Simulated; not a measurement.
Ionisation ladder of indium, from In22+ to In43+. Each ion is in the ground configuration listed by NIST, and IE = E(next ion) - E(this ion). Method: Dirac Kohn-Sham, PBE, spin-unpolarised, spherical densities, point nucleus; open shells are shared between the two j in proportion to 2j + 1; computed with a radial shooting solver on a logarithmic mesh with Libxc functionals.

In22+: configuration [Ar] 3d9; IE, Delta-SCF (eV) 1117.5; <r> HOMO (bohr) 0.311; IE, NIST (eV) 1109; kind theory; error (eV) +8.5
In23+: configuration [Ar] 3d8; IE, Delta-SCF (eV) 1189.0; <r> HOMO (bohr) 0.307; IE, NIST (eV) 1181; kind theory; error (eV) +8.0
In24+: configuration [Ar] 3d7; IE, Delta-SCF (eV) 1262.1; <r> HOMO (bohr) 0.302; IE, NIST (eV) 1255; kind theory; error (eV) +7.1
In25+: configuration [Ar] 3d6; IE, Delta-SCF (eV) 1336.7; <r> HOMO (bohr) 0.298; IE, NIST (eV) 1328; kind theory; error (eV) +8.7
In26+: configuration [Ar] 3d5; IE, Delta-SCF (eV) 1412.9; <r> HOMO (bohr) 0.294; IE, NIST (eV) 1413; kind theory; error (eV) -0.1
In27+: configuration [Ar] 3d4; IE, Delta-SCF (eV) 1490.5; <r> HOMO (bohr) 0.290; IE, NIST (eV) 1496; kind theory; error (eV) -5.5
In28+: configuration [Ar] 3d3; IE, Delta-SCF (eV) 1569.6; <r> HOMO (bohr) 0.286; IE, NIST (eV) 1575; kind theory; error (eV) -5.4
In29+: configuration [Ar] 3d2; IE, Delta-SCF (eV) 1650.1; <r> HOMO (bohr) 0.283; IE, NIST (eV) 1659; kind theory; error (eV) -8.9
In30+: configuration [Ar] 3d1; IE, Delta-SCF (eV) 1732.0; <r> HOMO (bohr) 0.279; IE, NIST (eV) 1738; kind theory; error (eV) -6.0
In31+: configuration [Ar]; IE, Delta-SCF (eV) 1983.4; <r> HOMO (bohr) 0.311; IE, NIST (eV) 1961; kind semi-emp.; error (eV) +22.4
In32+: configuration [Ne] 3s2 3p5; IE, Delta-SCF (eV) 2058.0; <r> HOMO (bohr) 0.309; IE, NIST (eV) 2029; kind semi-emp.; error (eV) +29.5
In33+: configuration [Ne] 3s2 3p4; IE, Delta-SCF (eV) 2133.3; <r> HOMO (bohr) 0.306; IE, NIST (eV) 2111; kind semi-emp.; error (eV) +22.3
In34+: configuration [Ne] 3s2 3p3; IE, Delta-SCF (eV) 2209.0; <r> HOMO (bohr) 0.304; IE, NIST (eV) 2207; kind semi-emp.; error (eV) +2.0
In35+: configuration [Ne] 3s2 3p2; IE, Delta-SCF (eV) 2285.1; <r> HOMO (bohr) 0.302; IE, NIST (eV) 2317; kind semi-emp.; error (eV) -31.9
In36+: configuration [Ne] 3s2 3p1; IE, Delta-SCF (eV) 2361.5; <r> HOMO (bohr) 0.299; IE, NIST (eV) 2373; kind semi-emp.; error (eV) -11.5
In37+: configuration [Ne] 3s2; IE, Delta-SCF (eV) 2559.7; <r> HOMO (bohr) 0.305; IE, NIST (eV) 2555; kind semi-emp.; error (eV) +4.7
In38+: configuration [Ne] 3s1; IE, Delta-SCF (eV) 2632.8; <r> HOMO (bohr) 0.303; IE, NIST (eV) 2628.8; kind semi-emp.; error (eV) +4.0
In39+: configuration [Ne]; IE, Delta-SCF (eV) 6204.0; <r> HOMO (bohr) 0.111; IE, NIST (eV) 6126; kind semi-emp.; error (eV) +78.0
In40+: configuration [He] 2s2 2p5; IE, Delta-SCF (eV) 6417.3; <r> HOMO (bohr) 0.110; IE, NIST (eV) 6331; kind semi-emp.; error (eV) +86.3
In41+: configuration [He] 2s2 2p4; IE, Delta-SCF (eV) 6632.7; <r> HOMO (bohr) 0.109; IE, NIST (eV) 6554; kind semi-emp.; error (eV) +78.7
In42+: configuration [He] 2s2 2p3; IE, Delta-SCF (eV) 6849.8; <r> HOMO (bohr) 0.108; IE, NIST (eV) 6770; kind semi-emp.; error (eV) +79.8
In43+: configuration [He] 2s2 2p2; IE, Delta-SCF (eV) 7068.3; <r> HOMO (bohr) 0.107; IE, NIST (eV) 7196; kind semi-emp.; error (eV) -127.7

Reference values: NIST Atomic Spectra Database (exp. = measured, semi-emp. = semi-empirical, theory = theoretical value adopted there). Errors are taken from the NIST values before rounding. The ionisation energy per charge of the ion left behind rises most, in proportion, at In39+ ([Ne]), from 67.507 to 155.10 eV. Against the entries that are not theoretical the mean signed error is +0.4 % and the largest -1.8 %. Spin polarisation and multiplet splitting are left out, so open shells lie too high by an amount that depends on their filling. Sharing an open shell by 2j + 1 raises it above the true ground level by a part of the spin-orbit splitting, which enters the differences from NIST.

Beside tabulated values, note that spin-unpolarised runs miss the spin-polarisation part of the exchange energy of open shells.

Run times: 23 timed runs behind this needed 0.04 to 0.08 s of wall time each (median 0.06 s), on one thread (processor not recorded).
